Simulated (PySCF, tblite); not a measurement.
Isomers of C4H8F3NSi. Computed values, GFN2-xTB/tblite, gas phase, harmonic and unscaled. Errors from tens to a few hundred cm⁻¹ against measured bands are possible. Modes of hydrogen on silicon can be 10 to 20 % off. One conformer each.

Electronic energies: PBE0/pcSseg-1 single points on the GFN2-xTB geometries (PySCF, gas phase).

| SMILES | electronic energy, lowest = 0 (kcal/mol) |
| --- | --- |
| C=CCN[SiH2]C(F)(F)F | 2.5 |
| F/C(=C/CN[SiH3])C(F)F | 14.6 |
| FC[Si@@H]1C[C@@H](C(F)F)N1 | 0.0 |
| C/C(=N\C[SiH3])C(F)(F)F | 7.0 |

How do GFN2-xTB zero-point energies change the relative energies?

```
                    SMILES  ZPE (kcal/mol)  of it from modes above 1550 cm⁻¹  electronic (kcal/mol)  with ZPE, lowest = 0 (kcal/mol)  lowest mode (cm⁻¹)  rings
FC[Si@@H]1C[C@@H](C(F)F)N1            75.2                              33.7                    0.0                              0.5                  22      1
       C=CCN[SiH2]C(F)(F)F            72.2                              35.6                    2.5                              0.0                  18      0
   C/C(=N\C[SiH3])C(F)(F)F            70.2                              33.7                    7.0                              2.5                  27      0
     F/C(=C/CN[SiH3])C(F)F            71.1                              34.0                   14.6                             10.9                   5      0
```

The zero-point energies span 5.0 kcal/mol, from `C/C(=N\C[SiH3])C(F)(F)F` to `FC[Si@@H]1C[C@@H](C(F)F)N1`. With it `C=CCN[SiH2]C(F)(F)F` becomes the lowest.

And how do the electronic energies of GFN2-xTB itself compare?

`FC[Si@@H]1C[C@@H](C(F)F)N1` 0.0; `C=CCN[SiH2]C(F)(F)F` 0.6; `C/C(=N\C[SiH3])C(F)(F)F` 4.3; `F/C(=C/CN[SiH3])C(F)F` 1.1 kcal/mol, lowest = 0. Against the energies above, taken from the same isomer `FC[Si@@H]1C[C@@H](C(F)F)N1`, the largest difference is 13.5 kcal/mol.

Wall time of the runs with 17 atoms in the input: PBE0/pcSseg-1 NMR shielding in PySCF (4 runs), 74 s to 2.5 min each. They ran on one thread of various Arm Neoverse and Intel Xeon processors. The hosts were shared, so the times are rough.
